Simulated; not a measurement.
`CB(N)[SiH2][SiH3]` + `NC(N)O` → `NC(O)N[SiH3]` + `CB(N)[SiH3]`  (cleavage of the Si–Si bond)

Calculated with an electronic-structure code (gas phase, PBE0-D4/def2-TZVP geometries, no zero-point term in ΔE). CBS: MP2 limit from def2 TZ/QZ plus the TZ coupled-cluster correction, frozen cores. DFT in def2-TZVPP. Each species was taken in one conformer, which may not be the lowest.

`CB(N)[SiH2][SiH3]`:

```xyz
15

C     0.758   -0.264   -1.850
B     0.816    0.507   -0.482
N     1.187    1.848   -0.438
Si    0.302   -0.406    1.253
Si   -1.996   -0.856    1.274
H     1.047    0.347   -2.712
H    -0.250   -0.650   -2.037
H     1.409   -1.144   -1.828
H     1.243    2.387    0.409
H     1.429    2.373   -1.265
H     1.006   -1.711    1.427
H     0.612    0.429    2.455
H    -2.365   -1.700    0.103
H    -2.424   -1.570    2.509
H    -2.774    0.411    1.181
```

`NC(N)O`:

```xyz
10

N    -0.850    0.865    0.438
C    -0.045   -0.246    0.036
N     1.319    0.097    0.296
O    -0.075   -0.563   -1.348
H    -1.836    0.677    0.322
H    -0.596    1.678   -0.112
H    -0.413   -1.126    0.595
H     1.937   -0.654    0.024
H     1.447    0.313    1.275
H    -0.888   -1.042   -1.526
```

`NC(O)N[SiH3]`:

```xyz
13

N     1.212   -1.254   -1.098
C     0.430   -0.677   -0.035
O    -0.493   -1.650    0.400
N    -0.281    0.518   -0.377
Si   -0.808    1.647    0.823
H     0.613   -1.466   -1.889
H     1.919   -0.599   -1.408
H     1.124   -0.415    0.777
H    -0.008   -2.480    0.467
H    -0.899    0.370   -1.164
H    -1.966    1.221    1.659
H    -1.191    2.899    0.120
H     0.349    1.885    1.725
```

`CB(N)[SiH3]`:

Z-matrix (Å, degrees):
```
C
B 1 1.573
H 1 1.095 2 110.8
H 1 1.095 2 113.7 3 121.7
H 1 1.095 2 110.7 3 -116.7
N 2 1.392 1 120.4 3 -121.9
Si 2 2.029 1 121.5 3 58.1
H 6 1.006 2 123.8 1 -180.0
H 6 1.009 2 122.7 1 0.1
H 7 1.492 2 111.7 1 59.2
H 7 1.494 2 112.3 1 179.6
H 7 1.492 2 111.6 1 -60.0
```

CCSD(T)/CBS gives -37.6 kJ/mol.

Problem. Another level gave -24.6 kJ/mol. Which?
A. PBE0-D4/def2-TZVPP
B. MP2/def2-TZVPP
C. HF/def2-TZVPP
D. PBE-D4/def2-TZVPP

Solution. A. PBE0-D4 -24.6, MP2/def2-TZVPP -44.7, PBE-D4 -19.8, HF/def2-TZVPP -54.7 kJ/mol.

Largest T1 diagnostic among the species: 0.013.

From PBE to PBE0 (25 % exact exchange), in def2-TZVPP and without D4, ΔE moves by −5.1 kJ/mol. In def2-TZVPP, CCSD(T) changes the Hartree–Fock value by +15.8 kJ/mol (the triples alone add +2.1 kJ/mol) and MP2 changes it by +10.0 kJ/mol.

CCSD(T)/CBS has its own doubt, a few kJ/mol and more with outer-core shells, so smaller differences from it don't rank the levels.

Wall-clock times of runs on species here (10 to 15 atoms): PBE-D4/def2-TZVPP single point (4 runs), 1.6 to 4.8 s each; PBE0-D4/def2-TZVPP single point (4 runs), 1.9 to 5 s each; PBE0-D4/def2-TZVP relaxation (4 runs), 18 to 54 s each; PBE0-D4/def2-TZVP vibrational analysis (3 runs), 78 s to 3.9 min each; CCSD(T)/def2-TZVPP single point (4 runs), 63 s to 12 min each. They ran on 2 to 4 threads of various AMD EPYC and Arm Neoverse processors (where recorded). Some hosts were shared with other jobs. The program was a development build.
